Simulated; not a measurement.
Born–Oppenheimer molecular dynamics of CH$_{5}$As (7 atoms, charge 0, multiplicity 1). It starts at the highest image of a converged band. Of that band: Neighbouring images differ by up to 1.7 eV, so the band resolves the path poorly. A vibrational analysis at the climbing image gives one clearly imaginary mode, 1019i cm⁻¹: a first-order saddle point.

Computed with RKS r2SCAN-D4/def2-TZVP.

```
ensemble                      : NVE (velocity Verlet)
time step                     : 0.5 fs
steps asked                   : 200
starting velocities drawn for : 300 K
seed                          : 9191
```

First frame:

```xyz
7
Properties=species:S:1:pos:R:3
C -0.551 -0.787 -0.317
As 0.493 0.550 0.407
H -0.285 -1.762 0.068
H 1.346 -0.545 -0.351
H -1.545 -0.669 -0.737
H -0.071 1.530 1.524
H 0.675 1.614 -0.641
```

Q: What does the run give?

A: All steps were run.

| Property | Result |
| --- | --- |
| steps done | 200 |
| time covered | 100 fs |
| mean temperature over the second half | 3140 K |
| spread of the potential energy over the second half | 61.3 meV per atom |
| mean potential energy of the second half above the start | -262.6 meV per atom |

The conserved energy stayed within 3.8 meV per atom of its start (net change 0.16 meV per atom), so there is no drift, though single steps change it by up to 28 meV in the whole system, a sign of fast motions only just resolved. The kinetic energy rose, since the run started high on the potential surface and went downhill. A run of 0.1 ps of so small a system gives no equilibrium averages. The orbitals stay closed-shell, which can raise the energy where a bond breaks towards radicals; this wasn't checked here.

Q: What happens to the structure?

A: Between its relaxed ends the band would form As2–H4 and break C1–H4. These pairs go: As2–H4 1.58 → 2.81 Å, C1–H4 1.91 → 1.27 Å. In the last frame they stand as before the step (other bonds may differ from the relaxed reactants and products). These pairs come and go: their bonding changes 10 times, last at 66 of 100 fs, so the outcome isn't settled. It ends as one piece, CH5As. Pairs count as bonded within 1.25 times the sum of covalent radii (0.12 Å more for H–H). This is one draw of velocities; another would differ in detail.

Q: How do temperature and energy run in time?

A: 
| time (fs) | T (K) | potential energy less start (eV) | conserved less start (meV/atom) |
| --- | --- | --- | --- |
| 0 | 300 | 0.000 | 0.00 |
| 8 | 220 | 0.052 | 0.06 |
| 16 | 1938 | -1.055 | 0.54 |
| 24 | 3611 | -2.139 | 0.19 |
| 32 | 4055 | -2.453 | -3.75 |
| 40 | 1857 | -1.006 | 0.06 |
| 48 | 3343 | -1.973 | -0.84 |
| 56 | 4119 | -2.483 | -2.14 |
| 64 | 1882 | -1.021 | 0.26 |
| 72 | 3147 | -1.845 | -0.80 |
| 80 | 4385 | -2.652 | -1.69 |
| 88 | 2339 | -1.317 | 0.15 |
| 96 | 4008 | -2.406 | -1.28 |

Time of the run: 2.3 min on 2 threads of AMD EPYC 9R45 (Zen 5) (shared host), peak memory 0.2 GiB.
